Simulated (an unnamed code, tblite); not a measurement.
Cost and result up the ladder for Cu(CNMe)F (C2H3CuFN) (8 atoms). The state is a singlet with charge 0. Geometry: PBE-D4/def2-SVP.

```tsv
atom	x (Å)	y (Å)	z (Å)
Cu1	0.333	-2.213	1.512
C2	0.113	-0.760	0.518
N3	-0.029	0.209	-0.148
C4	-0.206	1.365	-0.932
H5	-1.090	1.251	-1.594
H6	0.687	1.544	-1.565
H7	-0.363	2.252	-0.284
F8	0.553	-3.648	2.492
```

The unnamed code on 4 threads of Arm Neoverse V1 on a shared host; xTB runs through tblite. Times are rough, summed over both states, and most runs start from the orbitals of an earlier one. PBE0-D4/def2-TZVP serves as the yardstick here, not as an exact answer. The other state is a doublet.

The xTB rows come from tblite.

Raw xTB energies of ions are shifted by several eV.

```json
{"level": "GFN1-xTB", "functions": "31", "wall time": "-", "vertical IE (eV)": "13.35", "difference from PBE0-D4/def2-TZVP (eV)": "4.12"}
{"level": "GFN2-xTB", "functions": "28", "wall time": "-", "vertical IE (eV)": "13.50", "difference from PBE0-D4/def2-TZVP (eV)": "4.28"}
{"level": "PBE0-D4/def2-TZVP", "functions": "187", "wall time": "13 s", "vertical IE (eV)": "9.23", "difference from PBE0-D4/def2-TZVP (eV)": "0.00"}
{"level": "r2SCAN-D4/def2-TZVP (with forces)", "functions": "187", "wall time": "20 s", "vertical IE (eV)": "9.36", "difference from PBE0-D4/def2-TZVP (eV)": "0.13"}
```
